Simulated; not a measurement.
Reactions of CH8BNSi (`CNB[SiH3]`).

Gas-phase electronic energies from the program, PBE0-D4/def2-TZVP geometries. CCSD(T)/CBS is the MP2 limit (def2-TZVPP, def2-QZVPP) plus CCSD(T) − MP2 in def2-TZVPP, frozen cores. This one scheme is used for every species. Functionals use def2-TZVPP. B3LYP here is the variant with VWN-RPA as its local correlation; programs differ in this. def2 core potentials past Kr. For Sn outer-core shells are correlated without core-valence functions, which leaves a few kJ/mol of doubt a bond. One conformer a species, not always the lowest.

```json
{"reaction": "`CNB[SiH3]` + HCl → `[SiH3]BCl` + CH₃NH₂", "ωB97M-V (kJ/mol)": "68", "HF/CBS(def2) (kJ/mol)": "54", "ωB97X-V (kJ/mol)": "65", "B3LYP-D4 (kJ/mol)": "69", "CCSD(T)/CBS(def2) (kJ/mol)": "67"}
{"reaction": "`CNB[SiH3]` + CH₃OH → `COB[SiH3]` + CH₃NH₂", "ωB97M-V (kJ/mol)": "13", "HF/CBS(def2) (kJ/mol)": "2", "ωB97X-V (kJ/mol)": "11", "B3LYP-D4 (kJ/mol)": "12", "CCSD(T)/CBS(def2) (kJ/mol)": "14"}
{"reaction": "`CNB[SiH3]` + H–F → `CNBF` + SiH₄", "ωB97M-V (kJ/mol)": "-153", "HF/CBS(def2) (kJ/mol)": "-182", "ωB97X-V (kJ/mol)": "-151", "B3LYP-D4 (kJ/mol)": "-152", "CCSD(T)/CBS(def2) (kJ/mol)": "-141"}
{"reaction": "`CNB[SiH3]` + `COB(C)O` → `COB(C)O[SiH3]` + `BNC`", "ωB97M-V (kJ/mol)": "-102", "HF/CBS(def2) (kJ/mol)": "-128", "ωB97X-V (kJ/mol)": "-99", "B3LYP-D4 (kJ/mol)": "-104", "CCSD(T)/CBS(def2) (kJ/mol)": "-102"}
{"reaction": "`CNB[SiH3]` + `[CH3][SnH3]` → `[CH3][SnH2][BH][SiH3]` + CH₃NH₂", "ωB97M-V (kJ/mol)": "172", "HF/CBS(def2) (kJ/mol)": "165", "ωB97X-V (kJ/mol)": "169", "B3LYP-D4 (kJ/mol)": "172", "CCSD(T)/CBS(def2) (kJ/mol)": "161"}
{"reaction": "`CNB[SiH3]` + `OC1=CS1` → `[SiH3]OC1=CS1` + `BNC`", "ωB97M-V (kJ/mol)": "-106", "HF/CBS(def2) (kJ/mol)": "-128", "ωB97X-V (kJ/mol)": "-103", "B3LYP-D4 (kJ/mol)": "-108", "CCSD(T)/CBS(def2) (kJ/mol)": "-107"}
{"reaction": "`CNB[SiH3]` + `NCN` → `NCN[SiH3]` + `BNC`", "ωB97M-V (kJ/mol)": "-61", "HF/CBS(def2) (kJ/mol)": "-76", "ωB97X-V (kJ/mol)": "-58", "B3LYP-D4 (kJ/mol)": "-60", "CCSD(T)/CBS(def2) (kJ/mol)": "-58"}
{"reaction": "`CNB[SiH3]` + `BO` → `BOB[SiH3]` + CH₃NH₂", "ωB97M-V (kJ/mol)": "62", "HF/CBS(def2) (kJ/mol)": "32", "ωB97X-V (kJ/mol)": "58", "B3LYP-D4 (kJ/mol)": "61", "CCSD(T)/CBS(def2) (kJ/mol)": "60"}
{"reaction": "`CNB[SiH3]` + H₂S → `CNBS` + SiH₄", "ωB97M-V (kJ/mol)": "-80", "HF/CBS(def2) (kJ/mol)": "-88", "ωB97X-V (kJ/mol)": "-79", "B3LYP-D4 (kJ/mol)": "-79", "CCSD(T)/CBS(def2) (kJ/mol)": "-77"}
{"reaction": "`CNB[SiH3]` + `CCN` → `CCN[SiH3]` + `BNC`", "ωB97M-V (kJ/mol)": "-62", "HF/CBS(def2) (kJ/mol)": "-76", "ωB97X-V (kJ/mol)": "-58", "B3LYP-D4 (kJ/mol)": "-60", "CCSD(T)/CBS(def2) (kJ/mol)": "-59"}
```

Largest T1 diagnostic: 0.014, for `COB[SiH3]`.

Wall times of runs on species here (2 to 15 atoms): PBE0-D4/def2-TZVPP single point (24 runs), 0.15 to 17 s each on 2 to 4 threads, plus one NVIDIA H100 GPU for one of the runs; B97M-V/def2-TZVPP single point (20 runs), 0.45 to 21 s each on 2 to 4 threads; wB97M-V/def2-TZVPP single point (24 runs), 0.55 to 24 s each on 2 to 4 threads, plus one NVIDIA H100 GPU for one of the runs; CCSD(T)/def2-QZVPP single point (8 runs), 0.75 to 87 s each on 2 threads, plus one NVIDIA H100 GPU for 2 of the runs; MP2/def2-QZVPP single point (16 runs), 4.6 to 50 s each on 2 to 4 threads, plus one NVIDIA H100 GPU for one of the runs; PBE0-D4/def2-TZVP vibrational analysis (20 runs), 1.2 s to 5 min each on 2 to 4 threads. They ran on various AMD EPYC, Arm Neoverse and Intel Xeon processors (where recorded). Some hosts and some GPUs were shared, and the program was a development build.
